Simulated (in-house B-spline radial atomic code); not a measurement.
Whole-atom quantities along the 53-electron series, configuration [Kr] 4d10 4f7. Computed with a radial B-spline atomic code at the basis-set limit: non-relativistic Hartree-Fock, average of the configuration, point nuclei.

For ions that NIST doesn't list, the configuration is carried over from the isoelectronic series.

This level leaves out relativity, spin-orbit splitting included, which matters for heavy ions.

| ion | Z | E/Z² (Eh) | Σ<r²> (bohr²) | n(0)/Z³ (bohr⁻³) | Lamb diamagnetic shielding (ppm) | repulsion over attraction |
| --- | --- | --- | --- | --- | --- | --- |
| Ra35+ | 88 | -2.8986 | 4.1965 | 0.72003 | 10240 | 0.11569 |
| Ac36+ | 89 | -2.9071 | 4.0555 | 0.72031 | 10374.5 | 0.11463 |
| Th37+ | 90 | ? | ? | ? | ? | ? |
| Pa38+ | 91 | ? | ? | ? | ? | ? |
| U39+ | 92 | -2.9318 | 3.6737 | 0.72113 | 10777.8 | 0.11156 |
| Np40+ | 93 | -2.9397 | 3.5588 | 0.7214 | 10912.2 | 0.11057 |
| Pu41+ | 94 | -2.9475 | 3.4493 | 0.72165 | 11046.6 | 0.10959 |
| Am42+ | 95 | -2.9551 | 3.3449 | 0.72191 | 11181.1 | 0.10863 |
| Cm43+ | 96 | -2.9627 | 3.2453 | 0.72216 | 11315.5 | 0.10768 |
| Bk44+ | 97 | -2.97 | 3.1502 | 0.7224 | 11449.9 | 0.10675 |
| Cf45+ | 98 | -2.9773 | 3.0594 | 0.72264 | 11584.2 | 0.10583 |
| Es46+ | 99 | -2.9844 | 2.9724 | 0.72288 | 11718.6 | 0.10493 |
| Fm47+ | 100 | -2.9914 | 2.8893 | 0.72311 | 11853 | 0.10404 |
| Md48+ | 101 | ? | ? | ? | ? | ? |
| No49+ | 102 | -3.0051 | 2.7333 | 0.72356 | 12121.7 | 0.1023 |
| Lr50+ | 103 | -3.0118 | 2.6601 | 0.72379 | 12256.1 | 0.10145 |
| Rf51+ | 104 | -3.0183 | 2.5899 | 0.724 | 12390.5 | 0.10061 |
| Db52+ | 105 | -3.0247 | 2.5224 | 0.72422 | 12524.8 | 0.099786 |
| Sg53+ | 106 | -3.0311 | 2.4577 | 0.72443 | 12659.2 | 0.098974 |
| Bh54+ | 107 | -3.0373 | 2.3954 | 0.72464 | 12793.5 | 0.098175 |

Question: Fill in the row of Th37+.

Answer: E/Z² (Eh): -2.9155; Σ<r²> (bohr²): 3.9217; n(0)/Z³ (bohr⁻³): 0.72059; Lamb diamagnetic shielding (ppm): 10508.9; repulsion over attraction: 0.11359.

Question: Fill in the row of Pa38+.

Answer: E/Z² (Eh): -2.9237; Σ<r²> (bohr²): 3.7946; n(0)/Z³ (bohr⁻³): 0.72086; Lamb diamagnetic shielding (ppm): 10643.4; repulsion over attraction: 0.11257.

Question: Fill in the row of Md48+.

Answer: E/Z² (Eh): -2.9983; Σ<r²> (bohr²): 2.8096; n(0)/Z³ (bohr⁻³): 0.72334; Lamb diamagnetic shielding (ppm): 11987.4; repulsion over attraction: 0.10316.

Question: With what power of Z does the column «Σ<r²> (bohr²)» change over this range?

Answer: A fit of the logarithm of its size against log Z from Z = 88 to 107 has slope -2.86. Unscreened non-relativistic hydrogenic orbitals would give -2.

Cost: 20 timed runs behind this took 0.05 to 0.18 s of wall time each (median 0.09 s), on one thread (processor not recorded).
